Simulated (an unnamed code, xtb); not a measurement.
## Two structures of CH6GeOSi

Structure I is a singlet given by its coordinates and structure II is `C[Si](=O)[GeH3]`, a singlet. Both are isolated molecules in the gas phase, relaxed with B3LYP/6-31G*.

I (Å):

```yaml
atoms:
  - { symbol: C, position_ang: [-0.2868, -0.9096, 2.0134] }
  - { symbol: Ge, position_ang: [-2.1776, -0.2570, 2.3186] }
  - { symbol: O, position_ang: [-2.1853, 1.1335, 1.1435] }
  - { symbol: Si, position_ang: [-1.1858, 1.8832, 0.0507] }
  - { symbol: H, position_ang: [-0.0621, -1.7777, 2.6425] }
  - { symbol: H, position_ang: [-0.1442, -1.1909, 0.9613] }
  - { symbol: H, position_ang: [0.4336, -0.1129, 2.2431] }
  - { symbol: H, position_ang: [0.0376, 2.4243, 0.7096] }
  - { symbol: H, position_ang: [-1.9198, 3.0123, -0.5775] }
  - { symbol: H, position_ang: [-0.7500, 0.9464, -1.0247] }
```

Close contacts (Å): C1–Ge2 2.02, Ge2–O3 1.82, O3–Si4 1.66, C1–H5 1.10, C1–H6 1.10, C1–H7 1.10, Si4–H8 1.49, Si4–H9 1.49, Si4–H10 1.49.

II (Å):

```xyz
10

C     0.5575    0.2480    2.7575
Ge   -1.8287   -1.8833    1.0639
O     1.5189   -1.3028    0.3437
Si    0.3784   -0.9407    1.3107
H    -0.1506    1.0803    2.6575
H     0.3301   -0.2640    3.7010
H     1.5754    0.6463    2.8023
H    -2.7572   -1.4460    2.2232
H    -2.4510   -1.4091   -0.2684
H    -1.7430   -3.4249    1.0493
```

Quicker runs give these differences E(II) − E(I): GFN2-xTB +138.9 kJ/mol; HF/STO-3G +73.2 kJ/mol (at GFN2-xTB geometries); r2SCAN-D4/def2-SVP +74.6 kJ/mol (at GFN2-xTB geometries).

Q: Estimate E(II) − E(I) at the level CCSD(T)/def2-SVP + ΔMP2/def2-TZVPP.

A: Calculated at CCSD(T)/def2-SVP + ΔMP2/def2-TZVPP: E(II) − E(I) = +79.1 kJ/mol, so structure I lies lower.

How the difference moves with the method:

```csv
level,geometry,E(II) − E(I) (kJ/mol),departure from the last row (kJ/mol),"job, with rough time for the two"
GFN2-xTB,GFN2-xTB,+138.9,+59.8,optimisation
HF/STO-3G,GFN2-xTB,+73.2,−5.9,"single point, 0.64 s"
r2SCAN-D4/def2-SVP,GFN2-xTB,+74.6,−4.5,"single point, 4 s"
B3LYP/6-31G*,B3LYP/6-31G*,+83.0,+3.9,"optimisation, 3.7 min"
HF/def2-SVP,B3LYP/6-31G*,+137.1,+58.0,part of the CCSD(T) run
MP2/def2-SVP,B3LYP/6-31G*,+80.4,+1.4,part of the CCSD(T) run
CCSD(T)/def2-SVP,B3LYP/6-31G*,+91.0,+11.9,single point
CCSD(T)/def2-SVP + ΔMP2/def2-TZVPP,B3LYP/6-31G*,+79.1,,"single point, 42 s"
```

None of the levels shown reverses the order. The largest departure from CCSD(T)/def2-SVP + ΔMP2/def2-TZVPP is that of GFN2-xTB, 59.8 kJ/mol. A small imaginary or near-zero mode remains, so no thermal terms are given. The last row adds to CCSD(T) the change of the MP2 difference between the two basis sets, here −11.9 kJ/mol.

The correlated steps freeze 16 core orbitals; the filled d shell of Ge is correlated, in a basis made for valence electrons. Run with the unnamed code, xtb 6.7.1; the last row on 2 threads of Intel(R) Xeon(R) Processor @ 2.70GHz on a shared host.
